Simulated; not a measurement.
Several starts with the same atoms were relaxed. C3H4Cl. Multiplicity 2 throughout.

A. C/C=[C]/Cl
B. Cl[C]1CC1
C. [H]/[C]=C(\C)Cl
D. C/[C]=C\Cl
E. [CH2]C(=C)Cl

Question: From which guess does PBE0-D3(BJ)/def2-TZVP, unrestricted as run reach the lowest energy?

Answer: E (final structure: same bonds; C2v).

|  | first stationary point | final structure | point group | ΔE (kcal/mol) |
|---|---|---|---|---|
| A | first-order saddle (Cs; mode on H; against the end: another conformation, C–C–C–H torsions 60/180° against 0/121°) | same bonds | Cs | 20.8 |
| B | minimum | same bonds | Cs | 22.3 |
| C | minimum | same bonds | Cs | 24.5 |
| D | first-order saddle (Cs; mode on H; against the end: another conformation, C–C–C–H torsions 60/180° against 0/120/180°) | same bonds | Cs | 19.3 |
| E | first-order saddle (Cs; mode on H; against the end: C–C 1.32/1.45 against 1.38 Å; C–C–C–H torsions 0/97/180° against 0/180°, perhaps another electronic state) | same bonds | C2v | 0.0 |

A symmetric start tends to keep its symmetry and may stop on a saddle point; such points were followed down their imaginary modes. ΔE is the electronic energy of the final structure above the lowest one found. Bonds are judged by distance (1.2 times the sum of covalent radii, 1.32 for bridging hydrogen, 1.5 where pieces are held stiffly; atoms across a flat four-ring of two O, N, S or halogen bridges, and doubly bridged s-block atoms, are not joined). These are local relaxations, not a global search. Each isomer stands in the conformation that its start led to.
